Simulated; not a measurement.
Consider the formal exchange of groups at the Se–In bond: `[F][InH][SeH]` + `[CH3][AlH][CH3]` → `[CH3][Al]([CH3])[SeH]` + `[F][InH2]`.

Gas-phase electronic energies from the program, PBE0-D4/def2-TZVP geometries. CCSD(T)/CBS adds triple-zeta CCSD(T) − MP2 to the extrapolated MP2 energy (def2 sets, frozen cores). DFT in def2-TZVPP. B3LYP here is the variant with VWN-RPA as its local correlation; programs differ in this. Elements past krypton have def2 core potentials. For In, Se outer-core shells are correlated without core-valence functions, which leaves a few kJ/mol of doubt a bond. Scalar relativity is left out up to krypton. One conformer a species, not always the lowest.

```
             level  ΔE (kJ/mol)  difference from CCSD(T)/CBS
           PBE0-D4        -24.6                         -3.4
        r2SCANh-D4        -24.8                         -3.6
      CAM-B3LYP-D4        -23.3                         -2.1
            B2PLYP        -20.0                          1.2
               PBE        -21.6                         -0.4
              BLYP        -16.3                          4.9
            r2SCAN        -23.8                         -2.6
             B3LYP        -18.2                          3.0
           r2SCANh        -24.0                         -2.8
             BHLYP        -18.9                          2.3
         CAM-B3LYP        -21.2                          0.0
           LC-ωPBE        -26.0                         -4.8
      MP2/def2-SVP        -18.0                          3.2
  CCSD(T)/def2-SVP        -17.8                          3.4
SCS-MP2/def2-QZVPP        -20.6                          0.6
     MP2/CBS(def2)        -20.2                          1.0
       CCSD(T)/CBS        -21.2                            0
```

Largest T1 diagnostic among the species: 0.016.

Leaving LDA and LC-ωPBE aside and taking each functional with its dispersion term where it has one, the values, not all of them listed here, spread over 6.0 kJ/mol, from r2SCAN0-D4 to B97M-V. LDA lies −4.9 kJ/mol from PBE without D4. The D4 term adds −3.2 kJ/mol with B3LYP and −2.0 kJ/mol with PBE0; it sums over pairs of atoms, weighted by their polarisabilities, and B3LYP, whose exchange is more repulsive, gets the larger term. At CCSD(T), def2-SVP lies +3.5 kJ/mol from the extrapolated value and def2-TZVPP −3.5 kJ/mol.

CCSD(T)/CBS has its own doubt, a few kJ/mol and more with outer-core shells, so smaller differences from it don't rank the levels.

Wall-clock times of runs on species here (4 to 11 atoms): PBE0-D4/def2-TZVPP single point (4 runs), 0.9 to 3.7 s each on 2 to 4 threads; CAM-B3LYP-D4/def2-TZVPP single point (4 runs), 0.95 to 5.5 s each on 2 to 4 threads; r2SCAN0-D4/def2-TZVPP single point (4 runs), 1.2 to 6 s each on 2 to 4 threads; B97M-V/def2-TZVPP single point (4 runs), 2.1 to 11 s each on 2 to 4 threads; CCSD(T)/def2-TZVPP single point (4 runs), 5.5 s to 3.2 min each on 2 to 4 threads, plus one NVIDIA H100 GPU for one of the runs; PBE0-D4/def2-TZVP vibrational analysis (4 runs), 18 s to 2.9 min each on 2 to 4 threads. The processor was AMD EPYC 7R13 (where recorded). Some hosts and some GPUs were shared with other jobs. The program was a development build.
